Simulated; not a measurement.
Task: The radon ion Rn40+, [Kr] 4d10. All-electron calculation, non-relativistic Kohn-Sham, PBE, spin-polarised, spherical densities, point nucleus. Program: a radial shooting solver on a logarithmic mesh with Libxc functionals. Every spin shell is full or empty, so the densities are truly spherical. Functionals are evaluated on that one density, not self-consistently. Rank these exchange functionals by their error against the exact value of the orbitals, and give that value: LDA, revPBE, RPBE, OPTX, WC, SOGGA, G96, SCAN.

Result: Exact: -319.637 hartree. From best to worst, with 100 (|E| - |E exact|)/|E exact| (equal figures are ties): SCAN +0.03, RPBE -0.23, revPBE -0.27, G96 +0.43, WC -0.78, OPTX +1.68, SOGGA -2.07, LDA -4.38.

The run behind this took 0.17 s on one thread of Arm Neoverse V2. The host was shared with other jobs, which can slow a run.
